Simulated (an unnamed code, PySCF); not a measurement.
Exercise with solution: transport gap, exciton binding and injection barriers

C₂H₆N₂Si₂, SMILES C1=NC=N[SiH2][SiH2]1.

Geometry: r2SCAN-D4/def2-SVP. This is a generated structure with no PubChem entry under its InChIKey; it may be hypothetical.

Gas-phase, vertical values: ionisation energy 8.24 eV and electron affinity 0.73 eV from ΔSCF with PBE/def2-SVPD (unnamed code); S1 2.33 eV and T1 1.96 eV from TDA-PBE/def2-SVPD (PySCF). Assume, for the exercise, a film of permittivity 3.5, a cavity radius of 6.0 Å and electrodes of work function 5.3 eV (anode) and 3.6 eV (cathode), with aligned vacuum levels.

Task: Work out the fundamental gap and exciton binding energy in the gas phase, the levels in the film by Born's model, the injection barriers and the thermal weight of S1 against T1 at 298 K.

Result: 
Fundamental gap IE − EA = 7.51 eV; exciton binding = gap − S1 = 5.18 eV.
Born polarisation P = (14.3996 eV Å / 2r)(1 − 1/ε) = 0.86 eV. Film: IE = 7.38 eV, EA = 1.59 eV, transport gap 5.79 eV; with S1 unchanged the binding falls to 3.46 eV.
Hole barrier IE − Φ(anode) = 2.08 eV; electron barrier Φ(cathode) − EA = 2.01 eV (a negative value means no barrier, and the level would pin).
ΔE(ST) = S1 − T1 = 0.37 eV, and the triplet has three sublevels, so the ratio S1/T1 is (1/3) exp(−ΔE/kT) = 1.9e-7 with kT = 0.02569 eV: too wide a gap for thermal return to the singlet. All inputs carry the errors of their functional, and relaxed states would shift them.
